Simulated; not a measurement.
Consider the ligand exchange at the Si–C bond: `C[SiH2]CB(F)F` + `[SH][GaH2]` → `C[SiH2][S][GaH2]` + `CB(F)F`.

Program: an electronic-structure code. Geometries: PBE0-D4/def2-TZVP. ΔE: electronic, gas phase. CBS: MP2 limit from def2 TZ/QZ plus the TZ coupled-cluster correction, frozen cores. Functionals use def2-TZVPP. For Ga outer-core shells are correlated without core-valence functions, which leaves a few kJ/mol of doubt a bond. Scalar relativity is left out up to krypton. Each species was taken in one conformer, which may not be the lowest.

```csv
level,ΔE (kcal/mol),difference from CCSD(T)/CBS
PBE-D4,-13.9,0.3
r2SCAN-D4,-13.8,0.4
PBE0-D4,-14.2,0.0
ωB97X-V,-13.3,0.9
PBE,-13.4,0.8
r2SCAN,-13.7,0.5
PBE0,-13.7,0.5
HF/def2-TZVPP,-13.9,0.3
SCS-MP2/def2-TZVPP,-13.9,0.3
CCSD/def2-TZVPP,-13.0,1.2
CCSD(T)/def2-TZVPP,-13.3,0.9
HF/def2-QZVPP,-13.8,0.4
MP2/def2-QZVPP,-15.0,-0.8
HF/CBS(def2),-13.8,0.4
MP2/CBS(def2),-15.4,-1.2
CCSD/CBS(def2),-14.0,0.2
CCSD(T)/CBS,-14.2,0
```

Largest T1 diagnostic among the species: 0.013.

The D4 term adds −1.0 kcal/mol with B3LYP and −0.5 kcal/mol with PBE0; it sums over pairs of atoms, weighted by their polarisabilities, and B3LYP, whose exchange is more repulsive, gets the larger term.

B3LYP here is the variant with VWN-RPA as its local correlation; programs differ in this.

CCSD(T)/CBS has its own doubt, a few kJ/mol and more with outer-core shells, so smaller differences from it don't rank the levels.

Wall-clock times of runs on species here (5 to 13 atoms): PBE0-D4/def2-TZVPP single point (4 runs), 1.1 to 6.5 s each on 2 to 4 threads, plus one NVIDIA H100 GPU for one of the runs; PBE0-D4/def2-TZVP vibrational analysis (3 runs), 30 to 46 s each on 2 to 4 threads, plus one NVIDIA H100 GPU for one of the runs. They ran on AMD EPYC 7R13 or Arm Neoverse V1 (where recorded). Some hosts and some GPUs were shared, and the program was a development build.
